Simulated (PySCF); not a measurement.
C₅H₁₁Te, charge +1, singlet, geometry from GFN2-xTB (a state made from the parent by changing its charge) (all electrons, no relativity); R2SCAN/STO-3G run with PySCF.

PySCF was given this input:
```python
from pyscf import gto, scf, dft

mol = gto.M(
    atom='''
C     2.450938    0.672296    1.042455
C     1.936081    0.097018   -0.192464
Te    0.065000   -0.372975   -0.719444
C    -1.041646    0.233108    1.123779
C    -2.333564   -0.562309    1.157746
C    -1.270714    1.732188    1.109970
H     1.696895    0.861540    1.801783
H     2.979244    1.604190    0.811774
H     3.230720    0.018270    1.447685
H     2.677563   -0.121934   -0.956013
H    -0.389090   -0.066381    1.948756
H    -2.867741   -0.326690    2.077032
H    -2.982951   -0.306027    0.321669
H    -2.145593   -1.635592    1.146977
H    -1.771433    2.016030    2.034687
H    -0.339260    2.292775    1.044953
H    -1.914928    2.024693    0.282880
''',
    basis='sto-3g',
    charge=1,
    spin=0,
    verbose=4,
)

mf = dft.RKS(mol)
mf.xc = 'r2scan'
mf.grids.atom_grid = (99, 590)
mf.grids.prune = None
mf.kernel()
```

The log (banner, timings and long lists left out):

```
PySCF version 2.14.0

[INPUT] verbose = 4
[INPUT] num. atoms = 17
[INPUT] num. electrons = 92
[INPUT] charge = 1
[INPUT] spin (= nelec alpha-beta = 2S) = 0
[INPUT] symmetry False subgroup None
[INPUT] Mole.unit = angstrom
[INPUT] Symbol           X                Y                Z      unit          X                Y                Z       unit  Magmom
[INPUT]  1 C      2.450938000000   0.672296000000   1.042455000000 AA    4.631601568289   1.270455314641   1.969954447183 Bohr   0.0
[INPUT]  2 C      1.936081000000   0.097018000000  -0.192464000000 AA    3.658662844974   0.183337449153  -0.363704248838 Bohr   0.0
[INPUT]  3 Te     0.065000000000  -0.372975000000  -0.719444000000 AA    0.122832198097  -0.704820601310  -1.359552121962 Bohr   0.0
[INPUT]  4 C     -1.041646000000   0.233108000000   1.123779000000 AA   -1.968425658749   0.440510277445   2.123634534538 Bohr   0.0
[INPUT]  5 C     -2.333564000000  -0.562309000000   1.157746000000 AA   -4.409796854145  -1.062610007378   2.187822861811 Bohr   0.0
[INPUT]  6 C     -1.270714000000   1.732188000000   1.109970000000 AA   -2.401301442651   3.273360916258   2.097539306483 Bohr   0.0
[INPUT]  7 H      1.696895000000   0.861540000000   1.801783000000 AA    3.206666812144   1.628074645358   3.404876405897 Bohr   0.0
[INPUT]  8 H      2.979244000000   1.604190000000   0.811774000000 AA    5.629955218254   3.031479751766   1.534030535043 Bohr   0.0
[INPUT]  9 H      3.230720000000   0.018270000000   1.447685000000 AA    6.105175985155   0.034525296296   2.735728164641 Bohr   0.0
[INPUT] 10 H      2.677563000000  -0.121934000000  -0.956013000000 AA    5.059860751269  -0.230421865273  -1.806602741524 Bohr   0.0
[INPUT] 11 H     -0.389090000000  -0.066381000000   1.948756000000 AA   -0.735273537807  -0.125441909875   3.682615123603 Bohr   0.0
[INPUT] 12 H     -2.867741000000  -0.326690000000   2.077032000000 AA   -5.419245086186  -0.617354627634   3.925021631958 Bohr   0.0
[INPUT] 13 H     -2.982951000000  -0.306027000000   0.321669000000 AA   -5.636960432997  -0.578307216722   0.607866312763 Bohr   0.0
[INPUT] 14 H     -2.145593000000  -1.635592000000   1.146977000000 AA   -4.054583144784  -3.090820931530   2.167472401175 Bohr   0.0
[INPUT] 15 H     -1.771433000000   2.016030000000   2.034687000000 AA   -3.347523218017   3.809744558907   3.845001179213 Bohr   0.0
[INPUT] 16 H     -0.339260000000   2.292775000000   1.044953000000 AA   -0.641108485020   4.332716815250   1.974674983043 Bohr   0.0
[INPUT] 17 H     -1.914928000000   2.024693000000   0.282880000000 AA   -3.618689468261   3.826115256324   0.534565726117 Bohr   0.0

nuclear repulsion = 567.076653594216
number of shells = 37
number of NR pGTOs = 189
number of NR cGTOs = 63
basis = sto-3g
ecp = {}

******** <class 'pyscf.dft.rks.RKS'> ********
method = RKS
initial guess = minao
damping factor = 0
level_shift factor = 0
DIIS = <class 'pyscf.scf.diis.CDIIS'>
diis_start_cycle = 1
diis_space = 8
diis_damp = 0
SCF conv_tol = 1e-09
SCF conv_tol_grad = None
SCF max_cycles = 50
direct_scf = True
direct_scf_tol = 1e-13
XC library pyscf.dft.libxc version 7.1.2
    S. Lehtola, C. Steigemann, M. J. T. Oliveira, and M. A. L. Marques,  SoftwareX 7, 1–5 (2018)
XC functionals = r2scan
    J. W. Furness, A. D. Kaplan, J. Ning, J. P. Perdew, and J. Sun,  J. Phys. Chem. Lett. 11, 8208–8215 (2020)
    J. W. Furness, A. D. Kaplan, J. Ning, J. P. Perdew, and J. Sun,  J. Phys. Chem. Lett. 11, 9248–9248 (2020)
    J. W. Furness, A. D. Kaplan, J. Ning, J. P. Perdew, and J. Sun,  J. Phys. Chem. Lett. 11, 8208–8215 (2020)
    J. W. Furness, A. D. Kaplan, J. Ning, J. P. Perdew, and J. Sun,  J. Phys. Chem. Lett. 11, 9248–9248 (2020)
radial grids:
    Treutler-Ahlrichs [JCP 102, 346 (1995); DOI:10.1063/1.469408] (M4) radial grids

becke partition: Becke, JCP 88, 2547 (1988); DOI:10.1063/1.454033
pruning grids: None
grids dens level: 3
symmetrized grids: False
atomic radii adjust function: <function treutler_atomic_radii_adjust>
User specified grid scheme (99, 590)
small_rho_cutoff = 0
Set gradient conv threshold to 3.16228e-05
Initial guess from minao.
tot grids = 992976
init E= -6724.60918258407
  HOMO = -0.504628641179586  LUMO = -0.32225141852371  gap/eV = 4.96274
cycle= 1 E= -6743.72711913584  delta_E= -19.1  |g|= 0.517  |ddm|= 4.94
  HOMO = -0.304874807374863  LUMO = -0.210013393186842  gap/eV = 2.58131
cycle= 2 E= -6743.01725311941  delta_E= 0.71  |g|= 1.19  |ddm|= 3.59
  HOMO = -0.365331831431593  LUMO = -0.220751199173637  gap/eV = 3.93424
cycle= 3 E= -6743.88351415935  delta_E= -0.866  |g|= 0.227  |ddm|= 2.76
  HOMO = -0.401775220356704  LUMO = -0.26239904196786  gap/eV = 3.79262
cycle= 4 E= -6743.89793402954  delta_E= -0.0144  |g|= 0.106  |ddm|= 0.356
  HOMO = -0.403642751786306  LUMO = -0.265645376738337  gap/eV = 3.75510
cycle= 5 E= -6743.90049788306  delta_E= -0.00256  |g|= 0.0731  |ddm|= 0.13
  HOMO = -0.402701549809694  LUMO = -0.268703047438781  gap/eV = 3.64628
cycle= 6 E= -6743.90270699979  delta_E= -0.00221  |g|= 0.0176  |ddm|= 0.112
  HOMO = -0.402764580767746  LUMO = -0.269783509145093  gap/eV = 3.61860
cycle= 7 E= -6743.90282676525  delta_E= -0.00012  |g|= 0.00442  |ddm|= 0.0324
  HOMO = -0.402952890651704  LUMO = -0.270002714728189  gap/eV = 3.61776
cycle= 8 E= -6743.90283313389  delta_E= -6.37e-06  |g|= 0.000585  |ddm|= 0.00654
  HOMO = -0.40295808530378  LUMO = -0.270042146537695  gap/eV = 3.61683
cycle= 9 E= -6743.90283328453  delta_E= -1.51e-07  |g|= 7.64e-05  |ddm|= 0.00104
  HOMO = -0.402953769854573  LUMO = -0.270041928215394  gap/eV = 3.61672
cycle= 10 E= -6743.90283328712  delta_E= -2.59e-09  |g|= 8.22e-06  |ddm|= 0.000146
  HOMO = -0.402953963439492  LUMO = -0.270042024462785  gap/eV = 3.61672
cycle= 11 E= -6743.90283328719  delta_E= -6.64e-11  |g|= 3.78e-06  |ddm|= 1.39e-05
  HOMO = -0.402953721621978  LUMO = -0.270042616840082  gap/eV = 3.61670
Extra cycle  E= -6743.9028332871  delta_E= 8.91e-11  |g|= 1.22e-05  |ddm|= 2.95e-05
converged SCF energy = -6743.9028332871
```
